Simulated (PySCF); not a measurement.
**Finite-field polarisability of N⁺ (nitrogen, charge +1)**

[He] 2s2 2p2, high-spin 3P determinant. All numbers are calculated (PySCF 2.14, scalar relativity by spin-free X2C-1e, in dyall-av3z). Frozen: 1s2. Energy changes in a uniform field (μhartree):

```json
{"axis": "x", "F (au)": "0.0071", "HF": "-100.467", "MP2": "-90.430", "CCSD": "-91.810", "CCSD(T)": "-91.933"}
{"axis": "x", "F (au)": "0.0142", "HF": "-401.858", "MP2": "-361.826", "CCSD": "-367.288", "CCSD(T)": "-367.776"}
{"axis": "y", "F (au)": "0.0072", "HF": "-100.719", "MP2": "-96.302", "CCSD": "-95.217", "CCSD(T)": "-95.267"}
{"axis": "y", "F (au)": "0.0144", "HF": "-402.922", "MP2": "-385.283", "CCSD": "-380.946", "CCSD(T)": "-381.150"}
```

By symmetry the remaining axis equals y.

Q: Derive α along x at CCSD(T) from the two fields.

A: With ΔE = −αF²/2 − γF⁴/24, α = −(16 ΔE(F) − ΔE(2F))/(6F²) = 3.647 bohr³.

Q: And the mean polarisability at each level?

A: The components xx, yy, zz at CCSD(T) are 3.647, 3.675, 3.675, the third axis being equal by symmetry to one of the two computed. Means: HF 3.919, MP2 3.673, CCSD 3.663, CCSD(T) 3.666 bohr³.
